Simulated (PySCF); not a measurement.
Two structures of CH7ClOSi, closed shell, reached by relaxing down either side of one saddle point (PBE0-D4/def2-TZVP). Energies are electronic, without zero-point energy. Program: PySCF 2.14 with density fitting (its default auxiliary sets; JK sets also for MP2 and CCSD(T)). Basis: def2-TZVPP and def2-QZVPP. Cores are frozen in the correlated methods. Extrapolation: Hartree–Fock as exp(−7.88 √X), correlation as X^−2.97. First:

Si1  (-1.079, -0.540, 0.945)
O2  (0.120, 0.165, 0.045)
C3  (0.615, -0.423, -1.146)
H4  (-1.304, 0.366, 2.091)
H5  (-2.310, -0.688, 0.125)
H6  (-0.644, -1.887, 1.401)
H7  (0.876, 1.724, 0.350)
Cl8  (1.514, 2.859, 0.446)
H9  (1.386, 0.233, -1.550)
H10  (1.055, -1.404, -0.943)
H11  (-0.182, -0.532, -1.889)
(Å)

Second:

```
11
angstrom
Si -0.6918 0.4299 1.7920
O -0.4094 0.1056 -1.2746
C 0.6614 -0.7704 -1.5499
H -0.8273 0.5563 3.2635
H -1.9905 0.6878 1.1384
H -0.1356 -0.8976 1.4557
H -0.0575 0.9970 -1.2017
Cl 0.6582 1.8918 1.2224
H 1.4323 -0.7383 -0.7707
H 0.2505 -1.7795 -1.5861
H 1.1293 -0.5552 -2.5174
```

Task: Which bonds change from the first to the second?

Result: CH₆OSi ([CH3][O][SiH3]) + HCl → SiH₃Cl ([SiH3][Cl]) + CH₄O ([CH3][OH]); bonds formed: Si1–Cl8, O2–H7; bonds broken: Si1–O2, H7–Cl8.

Task: Give the saddle point's structure and its height above each. (To be estimated.)

Result: Computed: 77.5 kJ/mol above the first and 74.9 kJ/mol above the second (CCSD(T) at an estimated basis limit (MP2 extrapolated from triple and quadruple zeta, plus CCSD(T) − MP2 in triple zeta)).
```xyz
11
angstrom
Si -0.9564 0.2532 0.9436
O 0.6325 0.1283 0.0209
C 0.8973 -0.8054 -1.0347
H -0.8956 0.5255 2.3923
H -2.1612 0.6194 0.1701
H -1.0090 -1.2553 0.9033
H 0.8119 1.1033 -0.1556
Cl -0.2028 2.5464 0.5997
H 1.9758 -0.8773 -1.1624
H 0.4891 -1.7629 -0.7205
H 0.4182 -0.4753 -1.9568
```

No T1 diagnostic of these runs exceeds 0.011.

Hydrogen chloride, the by-product of chloride precursors, can attack films and sites by steps of this kind.

Labels in which every atom is bracketed show which atoms are joined, not bond orders.

For scale, one of the runs: CCSD(T)/def2-TZVPP, 244 basis functions, launched by `OMP_NUM_THREADS=4 python run.py`. The run took 19 min on 4 CPU threads of an Arm Neoverse V1 (shared host), with 4.9 GiB of host memory at its peak.
